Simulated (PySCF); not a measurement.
A series of related molecules.

All values: PBE0/def2-SVPD (PySCF) at PBE0-D3(BJ)/def2-SVP geometries, gas phase, one conformer each. Core orbitals are frozen in the response; Δα² is half the sum of the squared differences of the principal polarisabilities.

(1) Rank by polarisability anisotropy Δα, highest first.
A. `[CH3:1][S@@:2](=[O:3])[CH:4]=[S:5]` with C1–S2–C4–S5 51°
B. `C(=S)B(F)F`
C. `[F:1][CH:2]([F:3])[O:4][CH:5]=[S:6]` with F1–C2–O4–C5 -158°, C2–O4–C5–S6 -1°
D. `[S:1]=[CH:2][CH:3]1[CH2:4][CH2:5]1` with S1–C2–C3–C4 -146°

(2) Rank by vertical ionisation energy (ΔSCF), lowest first.
A. `C[S@@](=O)C=S`
B. `C1(CC1)C=S`
C. `FB(F)C=S`
D. `FC(OC=S)F`

(3) Rank by HOMO energy, highest first.
A. `S=CC1CC1`
B. `FB(F)C=S`
C. `FC(F)OC=S`

Results:

(1) D (6.76 Å³), A (6.32 Å³), B (3.79 Å³), C (3.48 Å³).

(2) B (8.50 eV), A (8.95 eV), C (9.49 eV), D (9.80 eV).

(3) A (-6.38 eV), B (-7.09 eV), C (-7.46 eV).

All values together:

| SMILES | formula | μ (D) | HOMO (eV) | LUMO (eV) | α (Å³) | Δα (Å³) | electrons | α per electron (Å³) | ΔSCF removal energy (eV) |
| --- | --- | --- | --- | --- | --- | --- | --- | --- | --- |
| C[S@@](=O)C=S | C2H4OS2 | 2.52 | -6.99 | -3.30 | 10.95 | 6.32 | 56 | 0.196 | 8.95 |
| FB(F)C=S | CHBF2S | 1.20 | -7.09 | -3.72 | 6.78 | 3.79 | 46 | 0.147 | 9.49 |
| S=CC1CC1 | C4H6S | 3.46 | -6.38 | -2.04 | 10.69 | 6.76 | 46 | 0.232 | 8.50 |
| FC(F)OC=S | C2H2F2OS | 1.09 | -7.46 | -2.33 | 7.71 | 3.48 | 56 | 0.138 | 9.80 |

Conformers: `[CH3:1][S@@:2](=[O:3])[CH:4]=[S:5]` with C1–S2–C4–S5 51°; `[S:1]=[CH:2][CH:3]1[CH2:4][CH2:5]1` with S1–C2–C3–C4 -146°; `[F:1][CH:2]([F:3])[O:4][CH:5]=[S:6]` with F1–C2–O4–C5 -158°, C2–O4–C5–S6 -1°.

Run times: 4 timed runs behind this (TDDFT PBE0/def2-SVPD; inputs of 6 to 11 atoms) took 19 to 69 s of wall time each, on one thread (processor not recorded).
